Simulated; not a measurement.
Task: These are the eigenvalues of the occupied orbitals of an atom or ion with whole-number occupations (hartree). All-electron calculation, non-relativistic Kohn-Sham, LDA (Slater exchange, VWN5 correlation), spin-polarised, spherical densities, point nucleus. Program: a radial shooting solver on a logarithmic mesh with Libxc functionals.

| orbital | eigenvalue |
|---|---|
| 1s down | -4031.722 |
| 1s up | -4031.722 |
| 2s up | -706.1941 |
| 2s down | -706.1893 |
| 2p up | -684.4424 |
| 2p down | -684.4395 |
| 3s up | -181.1505 |
| 3s down | -181.1085 |
| 3p up | -170.3734 |
| 3p down | -170.3343 |
| 3d up | -150.1710 |
| 3d down | -150.1409 |
| 4s up | -47.34886 |
| 4s down | -47.32536 |
| 4p up | -42.29795 |
| 4p down | -42.27354 |
| 4d up | -32.84140 |
| 4d down | -32.81434 |
| 4f up | -19.67011 |
| 4f down | -19.63318 |
| 5s up | -11.12501 |
| 5s down | -10.98080 |
| 5p up | -9.11348 |
| 5p down | -8.96414 |
| 5d up | -5.56352 |
| 5d down | -5.40525 |
| 6s up | -2.34043 |
| 6s down | -2.23988 |
| 6p up | -1.75986 |
| 6p down | -1.67873 |
| 5f up | -1.45858 |

Which element is it, and in what charge state? The configuration may be excited. Open shells, if any, are filled with parallel spins first.

Result: Z = 96, curium, charge +3: Cm3+ in [Rn] 5f7. The list shows which subshells hold electrons but not how many an open one holds; the 1s level, -4031.7 hartree, gives Z - s = 89.8 by -(Z - s)^2/2, which with screening narrows Z to a few neighbours, and the depths of the outer levels then fix element, charge and occupations together.

The run behind this needed 0.33 s of wall time on one thread (processor not recorded).
